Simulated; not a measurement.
The radium ion Ra3+, 85 electrons, occupied as [Hg] 6p5. Method: scalar-relativistic Kohn-Sham, TASK exchange with Perdew-Wang LDA correlation, spin-unpolarised, spherical densities, finite nucleus; meta-GGA in the generalised Kohn-Sham scheme; Fermi nuclear charge, rms radius 5.7211 fm; computed with a radial shooting solver on a logarithmic mesh with Libxc functionals.

Normalised radial functions P(r) = r R(r), r in bohr:

r,4d,5s
0.0006707,0.0000,0.0956
0.0007871,0.0000,0.1069
0.0009163,0.0000,0.1185
0.001075,0.0001,0.1317
0.001262,0.0001,0.1460
0.001481,0.0001,0.1611
0.001724,0.0002,0.1762
0.002023,0.0003,0.1926
0.002374,0.0005,0.2091
0.002786,0.0007,0.2253
0.003269,0.0011,0.2405
0.003806,0.0016,0.2531
0.004466,0.0024,0.2632
0.005241,0.0037,0.2688
0.006151,0.0056,0.2681
0.00716,0.0083,0.2597
0.008403,0.0126,0.2406
0.009861,0.0190,0.2090
0.01157,0.0285,0.1628
0.01358,0.0424,0.1010
0.01581,0.0613,0.0280
0.01855,0.0896,-0.0619
0.02177,0.1293,-0.1600
0.02555,0.1840,-0.2577
0.02974,0.2532,-0.3385
0.0349,0.3470,-0.3952
0.04096,0.4641,-0.4051
0.04806,0.6025,-0.3521
0.0564,0.7546,-0.2275
0.06566,0.8977,-0.0480
0.07706,1.0224,0.1807
0.09043,1.0862,0.4024
0.1061,1.0484,0.5517
0.1235,0.8839,0.5662
0.145,0.5554,0.4080
0.1701,0.0791,0.0843
0.1996,-0.4918,-0.3240
0.2343,-1.0651,-0.6784
0.2727,-1.5089,-0.8260
0.3201,-1.7765,-0.6860
0.3756,-1.7940,-0.2497
0.4408,-1.5841,0.3578
0.5131,-1.2493,0.9160
0.6022,-0.8570,1.3123
0.7067,-0.5131,1.4177
0.8293,-0.2646,1.2525
0.9732,-0.1157,0.9287
1.133,-0.0445,0.5988
1.329,-0.0134,0.3200
1.56,-0.0032,0.1436
1.831,-0.0006,0.0537
2.131,-0.0001,0.0174
2.501,0.0000,0.0043
2.935,0.0000,0.0008
3.445,0.0000,0.0001
4.042,0.0000,0.0000
4.706,0.0000,0.0000
5.522,0.0000,0.0000
6.48,0.0000,0.0000
7.605,0.0000,0.0000
8.853,0.0000,0.0000
10.39,0.0000,0.0000
12.19,0.0000,0.0000

4d: eigenvalue -627.07 eV, 1 radial node at r = 0.174 bohr, <r> = 0.384 bohr, 90 % of the charge inside 0.570 bohr. 5s: eigenvalue -273.78 eV, 4 radial nodes at r = 0.0167, 0.0680, 0.176, 0.402 bohr, <r> = 0.734 bohr, 90 % of the charge inside 1.04 bohr.

Empty levels of this run are not shown, since the potential may be unsettled where no density lies.

Timing: the run behind this took 0.16 s on one thread (processor not recorded).
